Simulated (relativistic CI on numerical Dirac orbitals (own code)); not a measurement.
## Inner-shell lines of Lr91+

These numbers are calculated, not measured: Dirac-Coulomb-Breit CI, orbitals from a KLI potential per configuration, model QED (radiative potential, 1s self-energy scaled to tabulated hydrogen-like ionisation energies), unscaled Slater integrals (own radial code, finite nucleus).

Configuration list (outside the closed core 2s2 2p6): 1s²3s², 1s3s²3p, 1s3s²4p, 1s3s3p4p, 1s²3s3p, 1s3s3p². Levels of other configurations are missing.

The table holds the strongest lines. The upper levels have an inner-shell vacancy. Auger decay, open to those above the ionisation limit, is not computed, and radiative decays to configurations outside the model are missing too. Absolute energies can be off by a few tenths of a per cent, so close lines can change order. LS names give the leading component, which can be well under half, for lower levels too. Brackets number the levels in order of energy.

| λ (Å) | Upper | Lower | A (s⁻¹) | gA (s⁻¹) |
| --- | --- | --- | --- | --- |
| 0.084296 | 1s3s3p² ⁵P1 [8] | 1s²3s3p ³P°1 [3] | 8.57e+15 | 2.57e+16 |
| 0.084274 | 1s3s²3p ³P°1 [6] | 1s²3s² ¹S0 [1] | 8.88e+15 | 2.66e+16 |
| 0.0842733 | 1s3s3p² ⁵P2 [12] | 1s²3s3p ³P°2 [4] | 5.68e+15 | 2.84e+16 |
| 0.0842718 | 1s3s3p² ³D2 [15] | 1s²3s3p ¹P°1 [5] | 5.08e+15 | 2.54e+16 |
| 0.0842671 | 1s3s3p² ³D3 [13] | 1s²3s3p ³P°2 [4] | 8.67e+15 | 6.07e+16 |
| 0.0842597 | 1s3s3p² ¹P1 [17] | 1s²3s3p ¹P°1 [5] | 8.11e+15 | 2.43e+16 |
| 0.0842539 | 1s3s3p² ³P1 [14] | 1s²3s3p ³P°2 [4] | 7.30e+15 | 2.19e+16 |
| 0.0842482 | 1s3s3p² ³P0 [9] | 1s²3s3p ³P°1 [3] | 1.40e+16 | 1.40e+16 |
| 0.084231 | 1s3s3p² ¹D2 [18] | 1s²3s3p ¹P°1 [5] | 3.78e+15 | 1.89e+16 |
| 0.0831839 | 1s3s3p² ³P1 [14] | 1s²3s3p ³P°1 [3] | 6.18e+15 | 1.85e+16 |
| 0.083169 | 1s3s3p² ³P1 [14] | 1s²3s3p ³P°0 [2] | 1.24e+16 | 3.71e+16 |
| 0.0831683 | 1s3s3p² ³D2 [15] | 1s²3s3p ³P°1 [3] | 1.22e+16 | 6.12e+16 |
| 0.0831597 | 1s3s3p² ³P0 [16] | 1s²3s3p ³P°1 [3] | 1.86e+16 | 1.86e+16 |
| 0.0831566 | 1s3s3p² ¹P1 [17] | 1s²3s3p ³P°1 [3] | 9.61e+15 | 2.88e+16 |
| 0.0831512 | 1s3s3p² ⁵P3 [20] | 1s²3s3p ³P°2 [4] | 4.96e+15 | 3.47e+16 |
| 0.0831417 | 1s3s3p² ¹P1 [17] | 1s²3s3p ³P°0 [2] | 6.41e+15 | 1.92e+16 |
| 0.0831394 | 1s3s²3p ¹P°1 [11] | 1s²3s² ¹S0 [1] | 1.90e+16 | 5.71e+16 |
| 0.0831292 | 1s3s3p² ¹P1 [23] | 1s²3s3p ¹P°1 [5] | 2.40e+16 | 7.20e+16 |
| 0.0831286 | 1s3s3p² ¹D2 [18] | 1s²3s3p ³P°1 [3] | 5.69e+15 | 2.84e+16 |
| 0.0831227 | 1s3s3p² ³P2 [21] | 1s²3s3p ³P°2 [4] | 2.47e+16 | 1.24e+17 |
| 0.0831112 | 1s3s3p² ³P2 [24] | 1s²3s3p ¹P°1 [5] | 6.21e+15 | 3.11e+16 |
| 0.0831106 | 1s3s3p² ³S1 [22] | 1s²3s3p ³P°2 [4] | 1.19e+16 | 3.56e+16 |
| 0.083097 | 1s3s3p² ¹S0 [25] | 1s²3s3p ¹P°1 [5] | 1.38e+16 | 1.38e+16 |
| 0.0802645 | 1s3s3p4p ³D2 [28] | 1s²3s3p ³P°1 [3] | 3.18e+15 | 1.59e+16 |
| 0.0802169 | 1s3s3p4p ³D3 [44] | 1s²3s3p ³P°2 [4] | 3.21e+15 | 2.25e+16 |
| 0.0798401 | 1s3s3p4p ³D2 [39] | 1s²3s3p ³P°1 [3] | 3.58e+15 | 1.79e+16 |
| 0.0798031 | 1s3s3p4p ³P2 [53] | 1s²3s3p ³P°2 [4] | 4.03e+15 | 2.02e+16 |
| 0.0798 | 1s3s3p4p ⁵P3 [54] | 1s²3s3p ³P°2 [4] | 3.61e+15 | 2.53e+16 |
| 0.0797976 | 1s3s²4p ¹P°1 [35] | 1s²3s² ¹S0 [1] | 7.81e+15 | 2.34e+16 |
| 0.0797956 | 1s3s3p4p ³P1 [55] | 1s²3s3p ³P°2 [4] | 7.26e+15 | 2.18e+16 |
| 0.0797935 | 1s3s3p4p ³D2 [60] | 1s²3s3p ¹P°1 [5] | 3.70e+15 | 1.85e+16 |
| 0.079792 | 1s3s3p4p ³D2 [43] | 1s²3s3p ³P°1 [3] | 3.90e+15 | 1.95e+16 |
| 0.0797838 | 1s3s3p4p ³D3 [56] | 1s²3s3p ³P°2 [4] | 2.51e+15 | 1.76e+16 |
| 0.0797789 | 1s3s3p4p ³P2 [58] | 1s²3s3p ³P°2 [4] | 2.97e+15 | 1.48e+16 |
| 0.079775 | 1s3s3p4p ¹P1 [63] | 1s²3s3p ¹P°1 [5] | 5.12e+15 | 1.54e+16 |

Run time: the run behind this took 0.45 s on one thread (processor not recorded).
